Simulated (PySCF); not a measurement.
Si(F)(OH)2(SiH3) (FH₅O₂Si₂), SMILES O[Si](O)(F)[SiH3]. Atoms are numbered in the order given.

```xyz
10

O     -1.0832    -0.9298    -1.1525
Si    -0.3939     0.1263    -0.0939
O     -0.4978     1.6456    -0.7507
F     -1.2251     0.1674     1.3110
Si     1.7713    -0.6065     0.3640
H     -1.8874    -0.6451    -1.6060
H     -0.4591     2.3995    -0.1502
H      2.4111     0.3322     1.3331
H      1.7486    -1.9730     0.9593
H      2.5768    -0.6229    -0.8906
```

The structure is a stationary point at B3LYP-D3(BJ)/def2-SVP. The structure was generated by enumeration, and PubChem lists no compound with its InChIKey, so it may never have been made. One conformer was computed; it need not be the lowest.

Level of theory: PySCF with PBE/def2-TZVP.

ESP charges are fitted to the potential on shells at 1.4 to 2.0 van der Waals radii. Atomic charges (e):

```csv
atom,IAO,ESP fit,Löwdin,Mulliken,meta-Löwdin
O1,-0.77,-0.64,-0.08,-0.47,-0.72
Si2,1.39,0.80,-0.26,[?],1.28
O3,-0.78,-0.66,-0.09,-0.47,-0.73
F4,-0.53,-0.32,0.01,-0.29,-0.49
Si5,0.18,-0.02,0.12,[?],0.11
H6,0.37,0.44,0.18,0.32,0.35
H7,0.38,0.42,0.18,0.32,0.36
H8,-0.09,-0.03,-0.02,[?],-0.06
H9,-0.08,0.01,-0.02,[?],-0.05
H10,-0.08,0.00,-0.02,[?],-0.05
```

Problem. Complete the blanks. (An estimate is asked for; the answer gives what the named calculation found.)

Solution. 
- Si2, Mulliken: 0.67
- Si5, Mulliken: -0.05
- H8, Mulliken: -0.01
- H9, Mulliken: 0.00
- H10, Mulliken: -0.01

Computed Mayer and Wiberg (Löwdin basis) orders of the bonds:
```json
[
 {"bond": "O1–Si2", "Mayer": "1.28", "Wiberg": "1.72"},
 {"bond": "Si2–O3", "Mayer": "1.22", "Wiberg": "1.69"},
 {"bond": "Si2–F4", "Mayer": "1.12", "Wiberg": "1.68"},
 {"bond": "Si2–Si5", "Mayer": "0.91", "Wiberg": "1.07"},
 {"bond": "O1–H6", "Mayer": "0.87", "Wiberg": "1.01"},
 {"bond": "O3–H7", "Mayer": "0.87", "Wiberg": "1.02"},
 {"bond": "Si5–H8", "Mayer": "0.94", "Wiberg": "0.96"},
 {"bond": "Si5–H9", "Mayer": "0.94", "Wiberg": "0.96"},
 {"bond": "Si5–H10", "Mayer": "0.94", "Wiberg": "0.96"}
]
```
